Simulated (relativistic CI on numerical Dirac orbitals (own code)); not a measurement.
**Sensitivity of the levels of No⁷⁵⁺ to α and to the nuclear radius**

Method of calculation: Dirac-Coulomb-Breit CI, orbitals from a KLI potential per configuration, derivatives by finite differences, unscaled Slater integrals, QED left out (own radial code, finite nucleus).

CI space (outside the closed core [Ne]): 3s2.3p6.3d9, 3s2.3p5.3d10, 3s.3p6.3d10, 3s2.3p6.3d8.4s, 3s2.3p6.3d8.4p, 3s2.3p4.3d10.4s, 3s2.3p6.3d8.4d, 3s2.3p5.3d9.4s. Levels of other configurations are missing.

With x = (α/α₀)² − 1 an excitation energy changes as ω = ω₀ + qx; K = 2q/ω₀ is the relative enhancement. Terms are leading LS components, so labels can repeat. The field-shift factor is F = δν/δ⟨r²⟩ for the transition from the lowest level.

Lowest level 3s2.3p6.3d9 2D_5/2.

```
                 Level  ω₀ (cm⁻¹)    q (cm⁻¹)       K  F (GHz/fm²)
    3s2.3p6.3d9 2D_3/2    2480281   2.575e+06    2.08          352
  3s2.3p5.3d10 2P°_3/2    7321495   3.025e+06   0.826          694
  3s2.3p5.3d10 2P°_1/2   20355406   2.341e+07     2.3       -18000
    3s.3p6.3d10 2S_1/2   23786107    2.45e+07    2.06      -119000
 3s2.3p6.3d8.4s 4F_9/2   27439989  -9.563e+06  -0.697        44800
 3s2.3p6.3d8.4s 2F_7/2   27481792  -9.545e+06  -0.695        44800
 3s2.3p6.3d8.4s 2D_5/2   27566354  -9.543e+06  -0.692        44800
 3s2.3p6.3d8.4s 2D_3/2   27588641  -9.532e+06  -0.691        44800
 3s2.3p6.3d8.4s 2S_1/2   27838789  -9.503e+06  -0.683        44800
3s2.3p6.3d8.4p 4D°_7/2   28867242  -9.111e+06  -0.631         8600
3s2.3p6.3d8.4p 2G°_9/2   28884703  -9.116e+06  -0.631         8550
3s2.3p6.3d8.4p 2P°_3/2   28992176  -9.097e+06  -0.628         8590
3s2.3p6.3d8.4p 2F°_5/2   29001731  -9.099e+06  -0.627         8560
```

At this charge energies of transitions that change n are usually good to better than 1 %, and those within a shell (Δn = 0) to a few per cent.
